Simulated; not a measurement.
A set of 12 reactions (ligand exchange), with CCSD(T)/CBS values in kJ/mol:

```json
{"reaction": "`[SiH3]COCS` + `[NH2][Sc]([NH2])[OH]` → `[NH2][Sc]([NH2])[O][SiH3]` + `COCS`", "ΔE": "-130.3"}
{"reaction": "`[SiH3][SiH2][O][GeH3]` + `NC1=C[SiH2]1` → `[GeH3][NH]C1=C[SiH2]1` + `O[SiH2][SiH3]`", "ΔE": "25.2"}
{"reaction": "`N[Si]1([SiH3])CC1` + PH₃ → `[SiH3][Si]1(P)CC1` + NH₃", "ΔE": "10.8"}
{"reaction": "`C[O][Ti]([F])([F])[F]` + CH₃NH₂ → `C[NH][Ti]([F])([F])[F]` + CH₃OH", "ΔE": "57.9"}
{"reaction": "`PS[CH2][SnH3]` + `N[SiH3]` → `[SiH3][NH][SnH3]` + `CSP`", "ΔE": "-24.7"}
{"reaction": "`[Cl][Zn][N]1C=C1` + H–F → `[F][Zn][Cl]` + `C1=CN1`", "ΔE": "-77.8"}
{"reaction": "`C=[N][Ga]([Cl])[Cl]` + CH₃SH → `C[S][Ga]([Cl])[Cl]` + `C=N`", "ΔE": "-77.8"}
{"reaction": "`C=C1OC1[SiH3]` + `[OH][GaH][SH]` → `[OH][GaH][S][SiH3]` + `C=C1CO1`", "ΔE": "-70.4"}
{"reaction": "`[F][Ga]([SH])[Br]` + HBr → `[F][Ga]([Br])[Br]` + H₂S", "ΔE": "-27.8"}
{"reaction": "`[CH3][SnH2][AlH][F]` + `N=C=O` → `O=C=[N][AlH][F]` + `[CH3][SnH3]`", "ΔE": "-105.5"}
{"reaction": "`[F][Ti]([Cl])([Cl])[SeH]` + CH₃OH → `C[O][Ti]([F])([Cl])[SeH]` + HCl", "ΔE": "-7.0"}
{"reaction": "`[SiH3]N([SiH3])B(Cl)Cl` + `N=C=O` → `O=C=NB(Cl)Cl` + `[SiH3]N[SiH3]`", "ΔE": "19.9"}
```

Program: an electronic-structure code. Geometries: PBE0-D4/def2-TZVP. ΔE: electronic, gas phase. CCSD(T)/CBS adds triple-zeta CCSD(T) − MP2 to the extrapolated MP2 energy (def2 sets, frozen cores). This one scheme is used for every species. DFT in def2-TZVPP. B3LYP here is the variant with VWN-RPA as its local correlation; programs differ in this. Elements past krypton have def2 core potentials. For Br, Ga, Ge, Sc, Se, Sn, Ti outer-core shells are correlated without core-valence functions, which leaves a few kJ/mol of doubt a bond. Scalar relativity is left out up to krypton. Each species was taken in one conformer, which may not be the lowest.

Problem. Give the mean, mean absolute and largest difference (level minus CCSD(T)/CBS, kJ/mol) for: PBE-D4, r2SCAN-D4, ωB97X-V, PBE, PBE0, B3LYP, HF/def2-TZVPP, MP2/def2-TZVPP, CCSD/def2-TZVPP, MP2/def2-QZVPP, SCS-MP2/def2-QZVPP, HF/CBS(def2), MP2/CBS(def2), CCSD/CBS(def2). (Estimate.)

Solution. The program gave:
```tsv
level	mean	mean absolute	largest
PBE-D4	4.0	6.6	15.9
r2SCAN-D4	0.7	2.8	-7.6
ωB97X-V	-0.2	4.8	-8.9
PBE	3.5	6.9	15.7
PBE0	1.0	3.7	-12.8
B3LYP	0.0	6.0	-22.7
HF/def2-TZVPP	-7.4	17.6	-30.8
MP2/def2-TZVPP	0.3	3.1	-10.4
CCSD/def2-TZVPP	-1.2	5.0	-10.0
MP2/def2-QZVPP	0.1	2.6	-6.7
SCS-MP2/def2-QZVPP	-1.2	3.9	-9.6
HF/CBS(def2)	-7.8	18.6	-36.3
MP2/CBS(def2)	0.2	2.5	6.4
CCSD/CBS(def2)	-1.4	2.7	-6.9
```

The largest T1 diagnostic in the set is 0.024, for `[F][Ti]([Cl])([Cl])[SeH]` (customary mark 0.02).

CCSD(T)/CBS is a level of theory with its own doubt, and the functionals carry their triple-zeta basis error, so these figures describe this set and don't rank the functionals.

Wall times of runs on species here (2 to 14 atoms): PBE-D4/def2-TZVPP single point (46 runs), 0.2 to 3.9 s each on 2 to 4 threads, plus one NVIDIA H100 GPU for one of the runs; r2SCAN-D4/def2-TZVPP single point (46 runs), 0.45 to 8 s each on 2 to 4 threads, plus one NVIDIA H100 GPU for one of the runs; wB97X-V/def2-TZVPP single point (46 runs), 0.4 to 14 s each on 2 to 4 threads, plus one NVIDIA H100 GPU for one of the runs; MP2/def2-QZVPP single point (30 runs), 4.4 to 45 s each on 2 to 4 threads, plus one NVIDIA H100 GPU for one of the runs; PBE0-D4/def2-TZVP relaxation (46 runs), 0.6 s to 1.9 min each on 2 to 4 threads, plus one NVIDIA H100 GPU for one of the runs; PBE0-D4/def2-TZVP vibrational analysis (44 runs), 1.2 s to 5 min each on 2 to 4 threads. They ran on various AMD EPYC, Arm Neoverse and Intel Xeon processors (where recorded). Some hosts and some GPUs were shared, so the times are rough. The program was a development build.
